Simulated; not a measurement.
The berkelium ion Bk4+, configuration [Rn] 5f7 (the NIST ground configuration).

Method: scalar-relativistic Kohn-Sham, PW91, spin-polarised, spherical densities, point nucleus; open shells are filled with parallel spins first (spin-orbit coupling, left out, can overturn this in heavy ions); computed with a radial shooting solver on a logarithmic mesh with Libxc functionals.

Energy parts (hartree):
| part | energy |
|---|---|
| total | -32077.1205 |
| kinetic | 38747.9503 |
| electron-nucleus | -81988.7228 |
| Hartree | 11684.9577 |
| exchange-correlation | -521.3057 |

Orbitals (lengths in bohr, moments of r in powers of bohr):
orbital  occ.  eigenvalue (hartree)      <r^2>       <r^4>
1s up       1             -4866.610  0.0002237   1.460e-07
1s down     1             -4866.610  0.0002237   1.460e-07
2s up       1             -930.1892   0.003321  0.00001947
2s down     1             -930.1881   0.003321  0.00001947
2p up       3             -756.5818   0.003069  0.00001887
2p down     3             -756.5807   0.003069  0.00001887
3s up       1             -240.0747    0.02130   0.0006856
3s down     1             -240.0401    0.02130   0.0006855
3p up       3             -192.5368    0.02340   0.0008569
3p down     3             -192.5003    0.02340   0.0008568
3d up       5             -154.9124    0.01958   0.0006667
3d down     5             -154.8836    0.01958   0.0006665
4s up       1             -64.28570    0.09718     0.01348
4s down     1             -64.26337    0.09720     0.01348
4p up       3             -48.80680     0.1153     0.01932
4p down     3             -48.78823     0.1153     0.01931
4d up       5             -34.49284     0.1250     0.02390
4d down     5             -34.47211     0.1250     0.02386
4f up       7             -19.74997     0.1203     0.02529
4f down     7             -19.71684     0.1202     0.02519
5s up       1             -15.94377     0.4034      0.2271
5s down     1             -15.83545     0.4012      0.2246
5p up       3             -11.04720     0.5178      0.3807
5p down     3             -10.90736     0.5147      0.3764
5d up       5              -6.22825     0.7008      0.7339
5d down     5              -6.06363     0.6977      0.7303
5f up       7              -1.81424      1.445       3.856
5f down     0              -1.65189      1.523       4.440
6s up       1              -3.64559      1.850       4.833
6s down     1              -3.49993      1.891       5.072
6p up       3              -2.41147      2.740       10.83
6p down     3              -2.30556      2.840       11.69

The highest occupied level is 5f up at -49.368 eV. The density falls to 0.001 e/bohr^3 at r = 3.25 bohr. Summed over all electrons, <r^2> = 45.72 bohr^2, which gives a Langevin (diamagnetic) susceptibility term of -36.2 x 10^-6 cm^3/mol. Spin moment in Bohr magnetons: 7.

The run behind this took 0.51 s of wall time on one thread (processor not recorded).
